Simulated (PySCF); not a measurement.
NICS in rings of unrelated molecules.

NICS = −σ at a ghost point: NICS(0) at the centroid of the ring atoms, NICS(1) 1 Å to either side along the normal of their mean plane, zz for the tensor component along that normal. Level: GIAO PBE0/pcSseg-1 (PySCF, non-relativistic, gas phase) on the GFN2-xTB geometries, one conformer each. Atom numbers follow the mapped SMILES.

Question: Order these rings by mean NICS(1)zz, lowest (most negative) first (ppm).
A. ring C2–P3–C4–P5–C6–C7 in `[CH3:1][c:2]1[p:3][cH:4][p:5][cH:6][c:7]1[CH:8]=[O:9]`
B. ring C4–C5–P6–C7–C8–C9 in `[CH3:1][C:2](=[O:3])[c:4]1[cH:5][p:6][cH:7][cH:8][c:9]1[SiH3:10]`
C. ring C2–C3–C4–C6–S11 in `[CH3:1][c:2]1[cH:3][c:4]([CH3:5])[c:6]([S:7](=[O:8])(=[O:9])[Cl:10])[s:11]1`
D. ring C7–C8–C9–C10–C11–C12 in `[F:1][C:2]([F:3])([F:4])[c:5]1[o:6][c:7]2[cH:8][cH:9][cH:10][cH:11][c:12]2[p:13]1`
E. ring C2–C9–C10 in `[O-:1][C:2]1([C@@H:3]2[CH2:4][C@@H:5]2[CH:6]([F:7])[F:8])[CH2:9][CH2:10]1` (charge -1)
F. ring C4–P5–C6–C7–C8–P9 in `[CH3:1][C:2](=[O:3])[c:4]1[p:5][cH:6][cH:7][cH:8][p:9]1`
G. ring N2–C3–C4–N5–P7 in `[CH3:1][N:2]1[CH:3]=[CH:4][N:5]([CH3:6])[PH:7]1=[O:8]`

Answer: D (-30.1), B (-26.4), A (-24.7), F (-23.5), C (-20.8), E (-16.3), G (-2.5).

```csv
SMILES,ring,NICS(0),NICS(1),NICS(1)zz,HOMA,rms pucker (Å),ring atoms with four or more neighbours
FC(F)(F)c1oc2ccccc2p1,6-membered carbocycle; formal bonds all aromatic,-10.3,-12.1,-30.1,0.96,0.00,0
CC(=O)c1cpccc1[SiH3],6-membered ring with P; formal bonds all aromatic,-6.8,-10.8,-26.4,0.94,0.00,0
Cc1pcpcc1C=O,6-membered ring with 2 P; formal bonds all aromatic,-6.7,-10.2,-24.7,0.88,0.00,0
CC(=O)c1pcccp1,6-membered ring with 2 P; formal bonds all aromatic,-6.1,-9.7,-23.5,0.84,0.00,0
Cc1cc(C)c(S(=O)(=O)Cl)s1,5-membered ring with S; formal bonds all aromatic,-11.6,-10.2,-20.8,0.80,0.01,0
[O-]C1([C@@H]2C[C@@H]2C(F)F)CC1,3-membered carbocycle; formal bonds all single,-35.8,-6.4,-16.3,–,0.00,3
CN1C=CN(C)[PH]1=O,"5-membered ring with 2 N and P; formal bonds 1 double, 4 single",-6.7,-3.0,-2.5,–,0.04,1
```

NICS(0) gives another order. The isotropic NICS(1) gives another order. Over the 5 rings with a HOMA value its correlation coefficient with NICS(1)zz is -0.97. HOMA uses Krygowski's 1993 parameters; it is left out where a ring has a four-coordinate atom, a triple bond, no multiple bond or a kind of bond without parameters. NICS(1) and NICS(1)zz are means over the two faces.

Run times: 7 timed runs behind this (PBE0/pcSseg-1 NMR shielding; inputs of 15 to 19 atoms) needed 35 s to 3.3 min of wall time each (median 1.7 min), on one thread of Arm Neoverse V1 or Arm Neoverse V2 (where recorded). Some machines were shared with other jobs.
